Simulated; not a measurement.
# Molecular dynamics of AlH8NO2Si2

Input file:

```yaml
crystal:
  periodic: [false, false, false]
  atoms:
    - { symbol: Al, position_ang: [-0.297112, -0.454746, 0.39474] }
    - { symbol: O, position_ang: [0.192153, -0.033639, 1.949583] }
    - { symbol: Si, position_ang: [-0.953442, 0.036405, 3.183519] }
    - { symbol: H, position_ang: [-1.605611, -1.237378, 3.420493] }
    - { symbol: H, position_ang: [-0.262434, 0.415543, 4.39566] }
    - { symbol: H, position_ang: [-1.990841, 1.019246, 2.934872] }
    - { symbol: "N", position_ang: [0.900193, -0.523025, -0.843981] }
    - { symbol: H, position_ang: [0.742001, -0.760654, -1.834133] }
    - { symbol: H, position_ang: [1.90019, -0.319953, -0.701265] }
    - { symbol: O, position_ang: [-1.928228, -0.787197, 0.1313] }
    - { symbol: Si, position_ang: [-2.481698, -1.221351, -1.396778] }
    - { symbol: H, position_ang: [-1.873388, -2.445272, -1.88481] }
    - { symbol: H, position_ang: [-3.909324, -1.432124, -1.313674] }
    - { symbol: H, position_ang: [-2.233661, -0.196855, -2.394426] }
basis:
  gaussian: { orbitals: STO-3G }
hamiltonian:
  xc: pbe0
md:
  timestep: 0.5
  n_steps: 500
  ensemble: nve
  temperature: 300.0
  initial_velocities: maxwell_boltzmann
  seed: 487818
  masses: [{ species: H, mass: 2.014 }]
```

Run as:

```bash
$ dft run input.yaml --threads 1 --pin off --max-ram 2048MiB --backend cpu --events-out ev --progress --plain --runs-dir out
```

It starts from a relaxed structure.

Output, in part (step lines, the closing report, with atoms numbered from 0):

```
md step     0: t =     0.00 fs  T =   300.0 K  F+E_penalty+E_count = -27716.55279862 eV  E_kin = 0.465336 eV  conserved = -27716.08746262 eV  (22 SCF iters)
md step     1: t =     0.50 fs  T =   295.6 K  F+E_penalty+E_count = -27716.54591917 eV  E_kin = 0.458521 eV  conserved = -27716.08739783 eV  (28 SCF iters)
md step     2: t =     1.00 fs  T =   283.3 K  F+E_penalty+E_count = -27716.52664236 eV  E_kin = 0.439425 eV  conserved = -27716.08721728 eV  (27 SCF iters)
md step     3: t =     1.50 fs  T =   264.9 K  F+E_penalty+E_count = -27716.49783474 eV  E_kin = 0.410877 eV  conserved = -27716.08695809 eV  (26 SCF iters)
md step     4: t =     2.00 fs  T =   243.0 K  F+E_penalty+E_count = -27716.46361761 eV  E_kin = 0.376952 eV  conserved = -27716.08666586 eV  (27 SCF iters)
md step     5: t =     2.50 fs  T =   220.6 K  F+E_penalty+E_count = -27716.42864195 eV  E_kin = 0.342254 eV  conserved = -27716.08638761 eV  (21 SCF iters)
md step     6: t =     3.00 fs  T =   200.6 K  F+E_penalty+E_count = -27716.39733460 eV  E_kin = 0.311168 eV  conserved = -27716.08616618 eV  (21 SCF iters)
md step     7: t =     3.50 fs  T =   185.1 K  F+E_penalty+E_count = -27716.37321378 eV  E_kin = 0.287179 eV  conserved = -27716.08603483 eV  (21 SCF iters)
[... lines left out ...]
md step   497: t =   248.50 fs  T =   162.5 K  F+E_penalty+E_count = -27716.33890437 eV  E_kin = 0.252089 eV  conserved = -27716.08681563 eV  (22 SCF iters)
md step   498: t =   249.00 fs  T =   165.3 K  F+E_penalty+E_count = -27716.34312500 eV  E_kin = 0.256340 eV  conserved = -27716.08678550 eV  (22 SCF iters)
md step   499: t =   249.50 fs  T =   166.2 K  F+E_penalty+E_count = -27716.34460550 eV  E_kin = 0.257860 eV  conserved = -27716.08674574 eV  (21 SCF iters)
md step   500: t =   250.00 fs  T =   165.9 K  F+E_penalty+E_count = -27716.34396917 eV  E_kin = 0.257264 eV  conserved = -27716.08670552 eV  (24 SCF iters)
Total energy: -27716.34399071 eV, -1018.5568548459 hartree
Atom 0 at    -0.320292    -0.422591     0.387793 Å, force     0.506852     0.088780    -0.236260 eV/Å
Atom 1 at     0.255939    -0.016217     1.936547 Å, force    -0.623450    -0.530982    -0.333171 eV/Å
Atom 2 at    -0.967393    -0.036785     3.112988 Å, force     1.001233     0.654521     1.357837 eV/Å
Atom 3 at    -1.708657    -1.243895     3.409576 Å, force     0.147056    -0.235923    -0.330724 eV/Å
Atom 4 at    -0.263134     0.342142     4.347269 Å, force    -0.372548    -0.287404    -0.396456 eV/Å
Atom 5 at    -1.920011     0.999920     2.889867 Å, force    -0.533251     0.370283    -0.207273 eV/Å
Atom 6 at     0.929504    -0.444991    -0.835956 Å, force     0.263702    -0.506158    -0.652328 eV/Å
Atom 7 at     0.808310    -0.823018    -1.820218 Å, force     0.266511     0.474221     1.210169 eV/Å
Atom 8 at     1.959171    -0.438997    -0.592707 Å, force    -1.167297    -0.033821    -0.319005 eV/Å
Atom 9 at    -2.004520    -0.629981     0.165534 Å, force     0.605331    -0.329444    -0.426906 eV/Å
Atom 10 at    -2.464413    -1.274563    -1.346250 Å, force    -0.259127     0.078732    -0.022298 eV/Å
Atom 11 at    -2.082698    -2.662609    -1.598413 Å, force     0.123509     0.282113     0.242733 eV/Å
Atom 12 at    -3.909474    -1.240534    -1.404870 Å, force     0.038133     0.042018     0.025998 eV/Å
Atom 13 at    -1.957040    -0.488603    -2.459993 Å, force     0.003346    -0.066936     0.087685 eV/Å
Dipole moment:     0.107404    -0.239839    -0.277001 e Å
```

The steps, from the saved trajectory:

```
time (fs)  T (K)  potential energy less start (eV)  conserved less start (meV/atom)
        0    300                             0.000                             0.00
        8    188                             0.175                             0.04
       16    134                             0.258                             0.06
       24    193                             0.167                             0.04
       32    127                             0.269                             0.07
       40     48                             0.392                             0.10
       48     92                             0.324                             0.08
       56    168                             0.205                             0.07
       64    132                             0.262                             0.08
       72    130                             0.265                             0.07
       80    219                             0.126                             0.03
       88    185                             0.180                             0.05
       96    114                             0.290                             0.08
      104    154                             0.226                             0.04
      112    155                             0.226                             0.06
      120    117                             0.285                             0.08
      128    143                             0.244                             0.05
      136    172                             0.200                             0.04
      144    170                             0.203                             0.06
      152    159                             0.219                             0.06
      160    181                             0.185                             0.04
      168    169                             0.203                             0.06
      176    132                             0.262                             0.09
      184    125                             0.273                             0.07
      192    102                             0.309                             0.07
      200    111                             0.295                             0.09
      208    145                             0.241                             0.06
      216    136                             0.255                             0.03
      224    176                             0.193                             0.05
      232    214                             0.135                             0.04
      240    179                             0.188                             0.03
      248    158                             0.221                             0.05
```

All steps were run. The conserved energy stayed within 0.11 meV per atom of its start (net change 0.054 meV per atom), so the integration is sound. Over the second half the temperature averaged 0.50 of the 300 K drawn at the start: a run that starts near a minimum puts about half its kinetic energy into the potential. A run of 0.25 ps of so small a system gives no equilibrium averages. Limits of this set-up: minimal basis.

No bond is clearly made or broken; grazing contacts change: Al1–Si3 2.91 → 2.83 Å, Al1–Si11 2.93 → 2.89 Å. Pairs count as bonded within 1.25 times the sum of covalent radii (0.12 Å more for H–H).

Last frame:

```xyz
14
Properties=species:S:1:pos:R:3
Al -0.320 -0.423 0.388
O 0.256 -0.016 1.937
Si -0.967 -0.037 3.113
H -1.709 -1.244 3.410
H -0.263 0.342 4.347
H -1.920 1.000 2.890
N 0.929 -0.445 -0.836
H 0.808 -0.823 -1.820
H 1.959 -0.439 -0.593
O -2.005 -0.630 0.166
Si -2.464 -1.275 -1.346
H -2.083 -2.663 -1.598
H -3.909 -1.240 -1.405
H -1.957 -0.489 -2.460
```

Run time: 31 min on 1 thread of Arm Neoverse V1 (shared host), peak memory 0.14 GiB.
